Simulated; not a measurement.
Results of a calculation; reference values are marked as such.
All-electron atom: Np in [Rn] 5f3 6d2 7s1 7p1 (not the ground configuration).

Level of theory: non-relativistic Kohn-Sham, TPSS, spin-polarised, spherical densities, point nucleus; open shells are filled with parallel spins first (spin-orbit coupling, left out, can overturn this in heavy ions); meta-GGA in the generalised Kohn-Sham scheme; relativity is left out, which matters for an element this heavy (a radial shooting solver on a logarithmic mesh with Libxc functionals).

Energy parts (hartree):
| part | energy |
|---|---|
| total | -26334.6922 |
| kinetic | 26329.4766 |
| electron-nucleus | -62446.2618 |
| Hartree | 10224.1299 |
| exchange-correlation | -442.0369 |

Orbitals (lengths in bohr, moments of r in powers of bohr; r(90%) holds 90 % of the orbital's charge):
orbital	occ.	eigenvalue (hartree)	r(90%)	<r^2>	<r>
1s up	1	-3777.731	0.0289	0.0003529	0.01625
1s down	1	-3777.731	0.0289	0.0003529	0.01625
2s up	1	-656.6647	0.104	0.005416	0.06801
2s down	1	-656.6627	0.104	0.005416	0.06801
2p up	3	-635.3799	0.0924	0.003977	0.05735
2p down	3	-635.3784	0.0924	0.003977	0.05735
3s up	1	-166.2540	0.246	0.03258	0.1692
3s down	1	-166.2373	0.246	0.03258	0.1692
3p up	3	-155.8520	0.238	0.02972	0.1604
3p down	3	-155.8368	0.238	0.02972	0.1604
3d up	5	-136.4894	0.214	0.02247	0.1390
3d down	5	-136.4777	0.214	0.02247	0.1390
4s up	1	-42.39598	0.512	0.1459	0.3602
4s down	1	-42.39124	0.512	0.1458	0.3602
4p up	3	-37.57357	0.517	0.1463	0.3596
4p down	3	-37.56773	0.517	0.1463	0.3596
4d up	5	-28.60566	0.524	0.1451	0.3555
4d down	5	-28.59694	0.524	0.1450	0.3555
4f up	7	-16.19936	0.527	0.1361	0.3417
4f down	7	-16.18414	0.526	0.1360	0.3416
5s up	1	-9.48737	1.04	0.6146	0.7424
5s down	1	-9.42716	1.04	0.6128	0.7413
5p up	3	-7.61192	1.10	0.6692	0.7731
5p down	3	-7.54597	1.09	0.6670	0.7717
5d up	5	-4.33092	1.24	0.8296	0.8558
5d down	5	-4.25335	1.24	0.8265	0.8541
5f up	3	-0.61340	1.88	1.724	1.201
5f down	0	-0.52258	1.89	1.743	1.206
6s up	1	-1.51723	2.31	2.978	1.635
6s down	1	-1.43849	2.32	2.994	1.639
6p up	3	-0.97954	2.61	3.726	1.823
6p down	3	-0.90333	2.62	3.752	1.829
6d up	2	-0.22074	4.09	8.275	2.662
6d down	0	-0.15319	4.12	8.416	2.688
7s up	1	-0.16805	6.23	21.03	4.334
7p up	1	-0.07897	7.94	33.16	5.410

The highest occupied level is 7p up at -2.149 eV. The configuration is held as typed, so some empty levels lie below it. Summed over all electrons, <r^2> = 122.9 bohr^2, which gives a Langevin (diamagnetic) susceptibility term of -97.3 x 10^-6 cm^3/mol. Spin moment in Bohr magnetons: 7.

Run time: the calculation behind this took 0.37 s on one thread (processor not recorded).
